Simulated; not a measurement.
Results of a calculation; reference values are marked as such.
The nuclear charge of neutral berkelium is varied continuously with 97 electrons held in [Rn] 5f9 7s2. Code: a radial shooting solver on a logarithmic mesh with Libxc functionals. Model: scalar-relativistic Kohn-Sham, BLYP, spin-polarised, spherical densities, finite nucleus; open shells are filled with parallel spins first (spin-orbit coupling, left out, can overturn this in heavy ions); Fermi nuclear charge, rms radius 5.82 fm (estimated from 0.836 A^(1/3) + 0.57 fm). By the Hellmann-Feynman theorem dE/dZ = E(electron-nucleus)/Z, the electronic potential at the nucleus (averaged over a nucleus of fixed radius). The scalar-relativistic energy here is not variational (the density holds large components alone), so the two differ by a part that grows with Z.

Z      E (hartree)  E(electron-nucleus)/Z (hartree)  HOMO  e(HOMO) (eV)  <r> HOMO (bohr)
97     -32049.5723                         -844.485    5f        -1.798            1.301
97.25  -32264.2576                         -848.324    5f        -4.612            1.253
97.5   -32479.9374                         -852.172    7s        -6.936            3.683
97.75  -32696.6143                         -856.030    7s        -8.705            3.542
98     -32914.2913                         -859.898    7s       -10.569            3.418

 No converged solution with all levels bound was reached at Z = 96.75.

Timing: 6 timed runs behind this (1 unconverged or failed) lasted 0.46 to 2.6 s of wall time each (median 0.47 s), on one thread (processor not recorded).
